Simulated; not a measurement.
All-electron atom: Eu III in [Xe] 4f6.75 5f0.25 (fractional occupations, a model configuration).

Calculated with a radial shooting solver on a logarithmic mesh with Libxc functionals: Dirac Kohn-Sham, RPBE, spin-unpolarised, spherical densities, point nucleus; open shells are shared between the two j in proportion to 2j + 1.

Energy parts (hartree):
| part | energy |
|---|---|
| total | -10851.8196 |
| kinetic | 11801.4221 |
| electron-nucleus | -26594.8082 |
| Hartree | 4184.7549 |
| exchange-correlation | -243.1884 |

Orbitals (lengths in bohr, moments of r in powers of bohr; r(max) is where P^2 peaks):
orbital	occ.	eigenvalue (hartree)	<r^2>	r(max)
1s1/2	2	-1776.478	0.0006790	0.01419
2s1/2	2	-292.0825	0.01062	0.08070
2p1/2	2	-277.0825	0.007725	0.06108
2p3/2	4	-253.2693	0.008963	0.06680
3s1/2	2	-64.75078	0.07104	0.2290
3p1/2	2	-58.28266	0.06631	0.2162
3p3/2	4	-53.42769	0.07344	0.2283
3d3/2	4	-42.25645	0.05885	0.1818
3d5/2	6	-41.20022	0.06085	0.1852
4s1/2	2	-13.34282	0.3615	0.5277
4p1/2	2	-10.84489	0.3816	0.5328
4p3/2	4	-9.77405	0.4208	0.5587
4d3/2	4	-5.66654	0.4871	0.5685
4d5/2	6	-5.47426	0.5028	0.5769
5s1/2	2	-2.22104	2.119	1.232
5p1/2	2	-1.54589	2.686	1.346
5p3/2	4	-1.40217	3.013	1.422
4f5/2	2.89286	-0.70635	1.145	0.5886
4f7/2	3.85714	-0.68304	1.186	0.5936
5f5/2	0.107143	-0.18817	48.96	5.918
5f7/2	0.142857	-0.18790	49.18	5.930

The highest occupied level is 5f7/2 at -5.113 eV. The density falls to 0.001 e/bohr^3 at r = 3.49 bohr. Summed over all electrons, <r^2> = 51.20 bohr^2, which gives a Langevin (diamagnetic) susceptibility term of -40.6 x 10^-6 cm^3/mol.

Cost: the run behind this took 0.28 s of wall time on one thread (processor not recorded).
